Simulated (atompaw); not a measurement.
## Building the PAW (atompaw) potential for Ni (Z = 28) (PBE, scalar-relativistic).

Input for atompaw 4.2.0.5:

```
Ni 28
GGA-PBE scalarrelativistic loggrid 1500 logderivrange -10 5 376
4 4 3 0 0 0
4 0 1
4 1 0
3 2 9
0 0 0
c
c
v
v
c
v
v
v
2
1.50 1.30 1.15 0.95
n
n
y
2.85
n
custom rrkj vanderbiltortho sinc
3 0 vpsmatchnc
1.25
1.50
1.25
1.50
1.50
1.50
PWSCFOUT
UPFDX 0.0125d0 UPFXMIN -7.d0 UPFZMESH 28.d0
END
```

Command:

```bash
atompaw < Ni.input > Ni.log
```

The program printed (summary file):

```
[... start of the log left out ...]
   Valence                  :     -428.76150359799510

 PAW parameters:
       lmax =            2
         rc =    1.5101495597336740
        irc =         1024
   rc_shape =    1.3104968619043229
    rc_vloc =    1.1563666091394360
    rc_core =   0.95448706211548751
   Vloc: VPS match (norm-conservation) with l= 3;e=   0.0000E+00
   Projector type: RRKJ pseudization + Vanderbilt ortho.
   Sinc^2 compensation charge shape zeroed at   1.3105E+00

 Number of basis functions     6
 No.   n  nodes  l      Energy         Cp coeff         Occ
  1    3    2    0   -0.7791523E+01 -0.6448105E+00  0.2000000E+01
  2    4    3    0   -0.3302213E+00 -0.1397749E+01  0.1000000E+01
  3    3    1    1   -0.4885492E+01 -0.7044734E+00  0.6000000E+01
  4    4    2    1   -0.5531710E-01 -0.2312949E+01  0.0000000E+00
  5    3    0    2   -0.3414224E+00 -0.1343995E+01  0.9000000E+01
  6  999    1    2    0.2850000E+01 -0.1157590E+00  0.0000000E+00

 Eigenvalues of overlap operator (in the basis of projectors):
    1       -2.50280627E+01
    2       -2.47319615E+00
    3       -2.08486721E-01
    4        2.33872854E+01
    5        3.64488411E+01
    6        7.65890900E+01

The overlap operator has at least one negative eigenvalue!
It might be not positive definite...
Program is stopping.
This probably means that your projectors are too similar
or that your PAW basis is incomplete.
Advice: try to change your input parameters (f.i. : reference energies).
```

The run stopped because the overlap operator built from these waves and projectors is not positive definite.

The run took about 8.7 s on one core of a shared server CPU.
